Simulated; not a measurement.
Geometry (Å), basis def2-TZVP:
```xyz
4

F     -1.10735    -1.27818    -0.00586
Ge     0.00044    -0.01263    -0.02352
F      1.65037    -0.33922    -0.04726
F     -0.53634     1.58083     0.01802
```

Output of a run of the program:

```
WARN dft: RAYON_NUM_THREADS=1 ignored (pool sized by the plan → 1); use --threads N
Functional definition: B3LYP
integrals: 0.05 GiB planned
857 factors; their error is unknown
mean field: 0.50 GiB planned
mean field evaluation 1: about -64648.7114 eV, gradient 1.1e2 eV
mean field evaluation 2: about -64587.7945 eV, gradient 2.3e2 eV
mean field evaluation 4: about -64665.2908 eV, gradient 6.3e0 eV
mean field evaluation 8: about -64665.5614 eV, gradient 1.8e-1 eV
mean field evaluation 16: about -64665.5614 eV, gradient 3.3e-6 eV
mean field -64665.56138066 eV, -2376.4155488474 hartree, gradient 3.3e-6 eV, S^2 0.000000; 0 other end points of the search recorded, 0 dependent functions left out
the calculation of the forces begins
reference -64665.56154622 eV, -2376.4155549316 hartree; 29, 29 occupied and 112, 112 virtual orbitals, 857 factors
relax step   1: F+E_penalty+E_count = -64665.64317073 eV  Δ(F+E_penalty+E_count) = +0.000e0 eV  max|allowed force component| = 8.557e-1 eV/Å  Δτ_max = 0.0000 Å  (26 SCF iters, accepted)
these checks for a lower state are left out or cut short: starts, cluster_reference, orbital_swaps, neighbouring_geometries, increment
integrals: 0.05 GiB planned
857 factors; their error is unknown
mean field: 0.50 GiB planned
mean field -64665.38826380 eV, -2376.4091869204 hartree, gradient 2.7e-5 eV, S^2 0.000000; 0 other end points of the search recorded, 0 dependent functions left out
the calculation of the forces begins
reference -64665.38843124 eV, -2376.4091930737 hartree; 29, 29 occupied and 112, 112 virtual orbitals, 857 factors
relax step   2: F+E_penalty+E_count = -64665.47028075 eV  Δ(F+E_penalty+E_count) = +1.729e-1 eV  max|allowed force component| = 1.669e0 eV/Å  Δτ_max = 0.1948 Å  (32 SCF iters, rejected (line search))
these checks for a lower state are left out or cut short: starts, cluster_reference, orbital_swaps, neighbouring_geometries, increment
integrals: 0.05 GiB planned
857 factors; their error is unknown
mean field: 0.51 GiB planned
mean field -64665.56421139 eV, -2376.4156528748 hartree, gradient 1.4e-5 eV, S^2 0.000000; 0 other end points of the search recorded, 0 dependent functions left out
the calculation of the forces begins
reference -64665.56437577 eV, -2376.4156589157 hartree; 29, 29 occupied and 112, 112 virtual orbitals, 857 factors
relax step   3: F+E_penalty+E_count = -64665.64693432 eV  Δ(F+E_penalty+E_count) = -3.764e-3 eV  max|allowed force component| = 8.833e-1 eV/Å  Δτ_max = 0.0461 Å  (28 SCF iters, accepted)
these checks for a lower state are left out or cut short: starts, cluster_reference, orbital_swaps, neighbouring_geometries, increment
integrals: 0.05 GiB planned
857 factors; their error is unknown
mean field: 0.50 GiB planned
mean field evaluation 32: about -64665.3424 eV, gradient 2.4e0 eV
mean field -64665.59146328 eV, -2376.4166543634 hartree, gradient 2.5e-5 eV, S^2 0.000000; 0 other end points of the search recorded, 0 dependent functions left out
the calculation of the forces begins
reference -64665.59162813 eV, -2376.4166604216 hartree; 29, 29 occupied and 112, 112 virtual orbitals, 857 factors
relax step   4: F+E_penalty+E_count = -64665.67382139 eV  Δ(F+E_penalty+E_count) = -2.689e-2 eV  max|allowed force component| = 1.383e-1 eV/Å  Δτ_max = 0.0182 Å  (28 SCF iters, accepted)
these checks for a lower state are left out or cut short: starts, cluster_reference, orbital_swaps, neighbouring_geometries, increment
integrals: 0.05 GiB planned
857 factors; their error is unknown
mean field: 0.50 GiB planned
mean field -64665.59226124 eV, -2376.4166836877 hartree, gradient 2.5e-5 eV, S^2 0.000000; 0 other end points of the search recorded, 0 dependent functions left out
the calculation of the forces begins
reference -64665.59242619 eV, -2376.4166897495 hartree; 29, 29 occupied and 112, 112 virtual orbitals, 857 factors
relax step   5: F+E_penalty+E_count = -64665.67453987 eV  Δ(F+E_penalty+E_count) = -7.185e-4 eV  max|allowed force component| = 1.268e-2 eV/Å  Δτ_max = 0.0039 Å  (30 SCF iters, accepted)
these checks for a lower state are left out or cut short: starts, cluster_reference, orbital_swaps, neighbouring_geometries, increment
integrals: 0.05 GiB planned
857 factors; their error is unknown
mean field: 0.51 GiB planned
mean field -64665.59226056 eV, -2376.4166836628 hartree, gradient 3.9e-5 eV, S^2 0.000000; 0 other end points of the search recorded, 0 dependent functions left out
the calculation of the forces begins
reference -64665.59242550 eV, -2376.4166897243 hartree; 29, 29 occupied and 112, 112 virtual orbitals, 857 factors
relax step   6: F+E_penalty+E_count = -64665.67454580 eV  Δ(F+E_penalty+E_count) = -5.932e-6 eV  max|allowed force component| = 1.384e-4 eV/Å  Δτ_max = 0.0003 Å  (19 SCF iters, accepted)
integrals: 0.05 GiB planned
857 factors; their error is unknown
mean field: 0.51 GiB planned
mean field evaluation 64: about -64665.5923 eV, gradient 1.2e-3 eV
mean field -64665.59226056 eV, -2376.4166836628 hartree, gradient 3.9e-5 eV, S^2 0.000000; 1 other end points of the search recorded, 0 dependent functions left out
the calculation of the forces begins
reference -64665.59242550 eV, -2376.4166897243 hartree; 29, 29 occupied and 112, 112 virtual orbitals, 857 factors
Total energy: -64665.67471075 eV, -2376.4197136513 hartree
Atom 0 at    -1.092088    -1.259335    -0.008889 Å, force    -0.000006     0.000012     0.000002 eV/Å
Atom 1 at     0.001781    -0.012299    -0.014654 Å, force     0.000138     0.000060    -0.000008 eV/Å
Atom 2 at     1.628343    -0.335966    -0.049758 Å, force    -0.000080    -0.000035     0.000003 eV/Å
Atom 3 at    -0.530907     1.558393     0.014681 Å, force    -0.000053    -0.000038     0.000003 eV/Å
Dipole moment:    -0.000003     0.000005     0.000001 e Å
```

Question: Write an input that produces this run.

Answer: One answer among several that fit: 
Input:
```yaml
crystal:
  periodic: [false, false, false]
  atoms:
    - {symbol: F, position_ang: [-1.10734793, -1.27818208, -0.00586320]}
    - {symbol: Ge, position_ang: [0.00044226, -0.01263198, -0.02351538]}
    - {symbol: F, position_ang: [1.65037232, -0.33922238, -0.04726252]}
    - {symbol: F, position_ang: [-0.53633840, 1.58082997, 0.01802099]}
basis:
  gaussian:
    orbitals: def2-TZVP
hamiltonian:
  xc: b3lyp
  dispersion: d3bj
total_charge: 1
relax: {f_tol: 0.002, max_steps: 150}
```
